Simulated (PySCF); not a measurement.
# Computed vibrations of Tb(CN)3

Tb(CN)3 (singlet in the valence; each metal's 4f electrons, 8 of them, lie in its core potential, out of spins and levels). PySCF 2.14.0, RKS PBE0, Tb lcecp-1-SVP with ECP54, C def2-SVP, N def2-SVP; non-relativistic Hamiltonian with scalar-relativistic core potentials where named; density fitting; no spin-orbit coupling. Central differences of gradients.

```xyz
7

Tb    0.0000    0.0000    0.0000
C     2.3578    0.0000    0.0000
N     3.5244    0.0000    0.0000
C    -1.1789    2.0419    0.0000
N    -1.7622    3.0522    0.0000
C    -1.1789   -2.0419    0.0000
N    -1.7622   -3.0522    0.0000
```

Run from Python with OMP_NUM_THREADS=2. Where DIIS fails, smearing, a level shift and second-order steps follow.
It took 51 s on 2 threads of Arm Neoverse V1 (shared host).

Task: What are the harmonic wavenumbers and infrared intensities?

Result: Modes are labelled in D3h; negative numbers are unstable modes, those under 60 cm⁻¹ near the noise; a finer grid moves soft modes by up to 10 cm⁻¹.
```json
{"cm⁻¹": "-15", "km/mol": "–", "symmetry": "a2''"}
{"cm⁻¹": "48", "km/mol": "9.2", "symmetry": "e'"}
{"cm⁻¹": "48", "km/mol": "9.2", "symmetry": "e'"}
{"cm⁻¹": "112", "km/mol": "9.6", "symmetry": "a2''"}
{"cm⁻¹": "128", "km/mol": "0.0", "symmetry": "e''"}
{"cm⁻¹": "128", "km/mol": "0.0", "symmetry": "e''"}
{"cm⁻¹": "142", "km/mol": "0.0", "symmetry": "a2'"}
{"cm⁻¹": "217", "km/mol": "0.2", "symmetry": "e'"}
{"cm⁻¹": "217", "km/mol": "0.2", "symmetry": "e'"}
{"cm⁻¹": "347", "km/mol": "0.0", "symmetry": "a1'"}
{"cm⁻¹": "370", "km/mol": "137.2", "symmetry": "e'"}
{"cm⁻¹": "370", "km/mol": "137.2", "symmetry": "e'"}
{"cm⁻¹": "2282", "km/mol": "131.1", "symmetry": "e'"}
{"cm⁻¹": "2282", "km/mol": "131.1", "symmetry": "e'"}
{"cm⁻¹": "2285", "km/mol": "0.0", "symmetry": "a1'"}
```

Task: Is this a minimum?

Result: Yes, within the noise of the softest modes. 

An lcecp potential fixes the number of 4f electrons, so in runs with it no electron can move into or out of that shell.
